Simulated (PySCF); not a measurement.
Someone meant to run PySCF with M06L/6-31G on C$_{4}$H$_{7}$O (SMILES C[CH]C(C)=O), doublet, geometry from GFN2-xTB.

The PySCF input:
```python
from pyscf import gto, scf, dft

mol = gto.M(
    atom='''
C    -1.98606156    0.38777513   -0.02319402
C    -0.63409118    0.43769205    0.54985105
C     0.48260492   -0.15837745   -0.10825148
C     1.81371040   -0.02607270    0.60358398
O     0.37954257   -0.74434792   -1.18547737
H    -1.96593829   -0.14902495   -0.96898695
H    -2.37617628    1.39690193   -0.18006052
H    -2.67898810   -0.10345583    0.66504900
H    -0.48396581    0.93925237    1.49408330
H     1.75744172   -0.48877297    1.58687357
H     2.59133250   -0.51130391    0.02076336
H     2.06297815    1.02508457    0.73416001
''',
    basis='6-31g',
    spin=3,
    verbose=4,
)

mf = dft.UKS(mol)
mf.xc = 'm06l'
mf.kernel()
mf.analyze()
```

Output, abridged:

```
PySCF version 2.14.0

[INPUT] verbose = 4
[INPUT] num. atoms = 12
[INPUT] num. electrons = 39
[INPUT] charge = 0
[INPUT] spin (= nelec alpha-beta = 2S) = 3
[INPUT] symmetry False subgroup None
[INPUT] Mole.unit = angstrom
[INPUT] Symbol           X                Y                Z      unit          X                Y                Z       unit  Magmom
[...]
nuclear repulsion = 167.894591617148
number of shells = 39
number of NR pGTOs = 138
number of NR cGTOs = 59
basis = 6-31g
ecp = {}

******** <class 'pyscf.dft.uks.UKS'> ********
method = UKS
initial guess = minao
damping factor = 0
level_shift factor = 0
DIIS = <class 'pyscf.scf.diis.CDIIS'>
diis_start_cycle = 1
diis_space = 8
diis_damp = 0
SCF conv_tol = 1e-09
SCF conv_tol_grad = None
SCF max_cycles = 50
direct_scf = True
direct_scf_tol = 1e-13
number electrons alpha = 21  beta = 18
XC library pyscf.dft.libxc version 7.1.2
    S. Lehtola, C. Steigemann, M. J. T. Oliveira, and M. A. L. Marques,  SoftwareX 7, 1–5 (2018)
XC functionals = m06l
    Y. Zhao and D. G. Truhlar,  J. Chem. Phys. 125, 194101 (2006)
    Y. Zhao and D. G. Truhlar,  J. Chem. Phys. 125, 194101 (2006)
    Y. Zhao and D. G. Truhlar,  Theor. Chem. Acc. 120, 215 (2008)
radial grids:
    Treutler-Ahlrichs [JCP 102, 346 (1995); DOI:10.1063/1.469408] (M4) radial grids

becke partition: Becke, JCP 88, 2547 (1988); DOI:10.1063/1.454033
pruning grids: <function nwchem_prune>
grids dens level: 3
symmetrized grids: False
atomic radii adjust function: <function treutler_atomic_radii_adjust>
small_rho_cutoff = 0
Set gradient conv threshold to 3.16228e-05
tot grids = 139216
init E= -232.083333049929

cycle= 1 E= -231.464371407214  delta_E= 0.619  |g|= 0.358  |ddm|= 2.53

cycle= 2 E= -231.354239168308  delta_E= 0.11  |g|= 0.622  |ddm|= 0.947

cycle= 3 E= -231.521915076018  delta_E= -0.168  |g|= 0.159  |ddm|= 0.736

cycle= 4 E= -231.534209518046  delta_E= -0.0123  |g|= 0.0523  |ddm|= 0.198

cycle= 5 E= -231.535581512134  delta_E= -0.00137  |g|= 0.00673  |ddm|= 0.055

cycle= 6 E= -231.535603210111  delta_E= -2.17e-05  |g|= 0.00365  |ddm|= 0.0131

cycle= 7 E= -231.535610776954  delta_E= -7.57e-06  |g|= 0.000796  |ddm|= 0.00802

cycle= 8 E= -231.535611227375  delta_E= -4.5e-07  |g|= 0.000253  |ddm|= 0.00207

cycle= 9 E= -231.535611263  delta_E= -3.56e-08  |g|= 0.000127  |ddm|= 0.000428

cycle= 10 E= -231.535611272505  delta_E= -9.51e-09  |g|= 2.27e-05  |ddm|= 0.000163

[...]
converged SCF energy = -231.535611272846  <S^2> = 3.7601084  2S+1 = 4.005051
Total Energy =                        -231.535611272846381
[...]
spin_pop of  3 C 2px       0.06146
spin_pop of  3 C 2py       0.00790
spin_pop of  3 C 2pz       0.03270
spin_pop of  3 C 3px       0.00052
spin_pop of  3 C 3py       0.00180
spin_pop of  3 C 3pz       0.00082
spin_pop of  4 O 1s       -0.00001
spin_pop of  4 O 2s        0.01691
spin_pop of  4 O 3s       -0.00046
spin_pop of  4 O 2px       0.74531
spin_pop of  4 O 2py       0.23417
spin_pop of  4 O 2pz       0.06534
spin_pop of  4 O 3px       0.00154
spin_pop of  4 O 3py       0.00219
spin_pop of  4 O 3pz       0.00120
spin_pop of  5 H 1s        0.00313
spin_pop of  5 H 2s        0.00010
spin_pop of  6 H 1s        0.04705
spin_pop of  6 H 2s        0.00073
spin_pop of  7 H 1s        0.04704
spin_pop of  7 H 2s        0.00073
spin_pop of  8 H 1s       -0.04369
spin_pop of  8 H 2s        0.00079
spin_pop of  9 H 1s        0.04359
spin_pop of  9 H 2s        0.00238
spin_pop of  10 H 1s       -0.00443
spin_pop of  10 H 2s        0.00025
spin_pop of  11 H 1s        0.04356
spin_pop of  11 H 2s        0.00237
 ** Mulliken Spin Density (per atom)  **
spin density of  0 C =     -0.04045
spin density of  1 C =      1.05694
spin density of  2 C =      0.65933
spin density of  3 C =      0.11438
spin density of  4 O =      1.06618
spin density of  5 H =      0.00323
spin density of  6 H =      0.04778
spin density of  7 H =      0.04777
spin density of  8 H =     -0.04290
spin density of  9 H =      0.04597
spin density of  10 H =     -0.00418
spin density of  11 H =      0.04594
 ** Mulliken pop alpha/beta on meta-lowdin orthogonal AOs **
 ** Mulliken pop       alpha | beta **
In total            21.00000 | 18.00000
 ** Mulliken atomic charges   ( Nelec_alpha | Nelec_beta ) **
charge of  0C =     -0.32406  (     3.14181      3.18225 )
charge of  1C =     -0.10643  (     3.58169      2.52474 )
charge of  2C =      0.03551  (     3.31191      2.65258 )
charge of  3C =     -0.29816  (     3.20627      3.09189 )
charge of  4O =     -0.12301  (     4.59459      3.52841 )
charge of  5H =      0.11989  (     0.44167      0.43844 )
charge of  6H =      0.11920  (     0.46429      0.41651 )
charge of  7H =      0.11916  (     0.46430      0.41653 )
charge of  8H =      0.11377  (     0.42166      0.46456 )
charge of  9H =      0.10820  (     0.46889      0.42292 )
charge of  10H =      0.12773  (     0.43405      0.43822 )
charge of  11H =      0.10819  (     0.46887      0.42293 )
Dipole moment(X, Y, Z, Debye): -0.08748,  0.78575,  1.36330
```

Question: Why isn't this the intended calculation, and what should change?

Answer: The spin was typed as 3, another state of the same parity. The run ends without an error, but with the wrong result: -231.53561 Eh against -231.72336 Eh for the correct input (117.8 kcal/mol). Signs: electrons (alpha, beta) 21, 18 in place of 20, 19; <S^2> 3.76 in place of 0.76. Mend: spin=1.
```diff
     basis='6-31g',
-    spin=3,
+    spin=1,
 )
```
